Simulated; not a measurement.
Cf15+, 83 electrons, occupied as [Hg] 5f3 (the NIST ground configuration).

Method: scalar-relativistic Kohn-Sham, LDA (Slater exchange, VWN5 correlation), spin-polarised, spherical densities, finite nucleus; open shells are filled with parallel spins first (spin-orbit coupling, left out, can overturn this in heavy ions); Fermi nuclear charge, rms radius 5.84 fm (estimated from 0.836 A^(1/3) + 0.57 fm); computed with a radial shooting solver on a logarithmic mesh with Libxc functionals.

Energy parts (hartree):
total: -32832.8761
kinetic: 39688.0626
electron-nucleus: -83241.7758
Hartree: 11223.6907
exchange-correlation: -502.8536

Orbitals (lengths in bohr, moments of r in powers of bohr; <r^-3> diverges for s and p1/2):
\begin{tabular}{lrrr}
orbital & occ. & eigenvalue (hartree) & <r^-3> \\ \hline
1s up & 1 & -4986.013 & - \\
1s down & 1 & -4986.014 & - \\
2s up & 1 & -964.2310 & - \\
2s down & 1 & -964.2296 & - \\
2p up & 3 & -784.6481 & 62400 \\
2p down & 3 & -784.6469 & 62400 \\
3s up & 1 & -256.1870 & - \\
3s down & 1 & -256.1645 & - \\
3p up & 3 & -207.0538 & 15520 \\
3p down & 3 & -207.0303 & 15520 \\
3d up & 5 & -168.3665 & 1622 \\
3d down & 5 & -168.3473 & 1622 \\
4s up & 1 & -75.25949 & - \\
4s down & 1 & -75.24323 & - \\
4p up & 3 & -59.22483 & 4232 \\
4p down & 3 & -59.20951 & 4231 \\
4d up & 5 & -44.50086 & 408.7 \\
4d down & 5 & -44.48385 & 408.7 \\
4f up & 7 & -29.43607 & 93.97 \\
4f down & 7 & -29.41244 & 93.99 \\
5s up & 1 & -25.01445 & - \\
5s down & 1 & -24.94364 & - \\
5p up & 3 & -19.79423 & 1120 \\
5p down & 3 & -19.70895 & 1125 \\
5d up & 5 & -14.63903 & 95.20 \\
5d down & 5 & -14.54382 & 95.61 \\
5f up & 3 & -9.64151 & 16.17 \\
5f down & 0 & -9.54234 & 16.19 \\
6s up & 1 & -10.97380 & - \\
6s down & 1 & -10.88575 & - \\
\end{tabular}

The highest occupied level is 5f up at -262.36 eV. Spin moment in Bohr magnetons: 3. For comparison, the ionisation energy in NIST's Atomic Spectra Database is 286 eV (theoretical). In exact Kohn-Sham theory the highest level is minus the ionisation energy, but local and semilocal functionals leave it too shallow, through self-interaction and a potential that decays too fast; potentials with the right tail come closer.

Timing: the calculation behind this needed 0.31 s of wall time on one thread (processor not recorded).
